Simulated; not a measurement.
Two structures of CH5GaO2, singlet, reached by relaxing down either side of one saddle point (PBE0-D4/def2-TZVP). Energies are electronic, without zero-point energy. Basis: def2-TZVPP and def2-QZVPP; cores frozen in the correlated methods. Filled d shells of the heavier atoms are correlated. The def2 sets are not built for correlating such inner shells, so the correlated values are less sure here. Extrapolation: Hartree–Fock as exp(−7.88 √X), correlation as X^−2.97. First:

```json
{"atom": "Ga1", "x (Å)": "0.0076", "y (Å)": "-0.4783", "z (Å)": "0.1343"}
{"atom": "O2", "x (Å)": "1.1227", "y (Å)": "-0.9038", "z (Å)": "1.4714"}
{"atom": "O3", "x (Å)": "-0.8743", "y (Å)": "-1.9128", "z (Å)": "-0.4500"}
{"atom": "H4", "x (Å)": "-0.6357", "y (Å)": "-2.7106", "z (Å)": "0.0279"}
{"atom": "C5", "x (Å)": "-0.2714", "y (Å)": "1.2857", "z (Å)": "-0.6414"}
{"atom": "H6", "x (Å)": "1.6266", "y (Å)": "-0.1701", "z (Å)": "1.8273"}
{"atom": "H7", "x (Å)": "-0.9708", "y (Å)": "1.2202", "z (Å)": "-1.4747"}
{"atom": "H8", "x (Å)": "0.6721", "y (Å)": "1.6999", "z (Å)": "-1.0012"}
{"atom": "H9", "x (Å)": "-0.6769", "y (Å)": "1.9696", "z (Å)": "0.1066"}
```

Second:

```xyz
9
angstrom
Ga -0.4571 -0.5052 -0.4440
O 0.6329 -1.0313 1.4410
O -0.7137 -2.1610 -0.4364
H 0.2753 -1.8751 1.0331
C -0.3499 1.3964 -0.7374
H 1.5890 -1.1130 1.5055
H -0.9581 1.6894 -1.5931
H 0.6864 1.6831 -0.9215
H -0.7049 1.9167 0.1531
```

Which bonds change from the first to the second?

CH₅GaO₂ ([CH3][Ga]([OH])[OH]) → CH₃GaO ([CH3][Ga][O]) + H₂O (still joined by a long Ga–O bond); bonds formed: O2–H4; bonds broken: O3–H4; bonds weakened to dative contacts: Ga1–O2.

Give the saddle point's structure and its height above each. (An estimate is asked for; the value comes from the calculation.)

Computed: 47.62 kcal/mol above the first and 1.70 kcal/mol above the second (CCSD(T) at an estimated basis limit (MP2 extrapolated from triple and quadruple zeta, plus CCSD(T) − MP2 in triple zeta)).
```
9
angstrom
Ga -0.3861 -0.4717 -0.3308
O 0.6252 -1.0643 1.4220
O -0.6452 -2.1497 -0.3087
H 0.1910 -1.9053 0.8873
C -0.3497 1.4123 -0.7342
H 1.5813 -1.1502 1.4760
H -0.9402 1.6288 -1.6239
H 0.6798 1.7330 -0.9000
H -0.7561 1.9670 0.1125
```

T1 diagnostic: at most 0.019.

Labels in which every atom is bracketed show which atoms are joined, not bond orders.

For scale, one of the runs: CCSD(T)/def2-TZVPP, 211 basis functions (an equivalent command: `dft run in.yaml --threads 4`). The run took 110 s on 4 CPU threads (shared host), with 3.1 GiB of host memory at its peak.
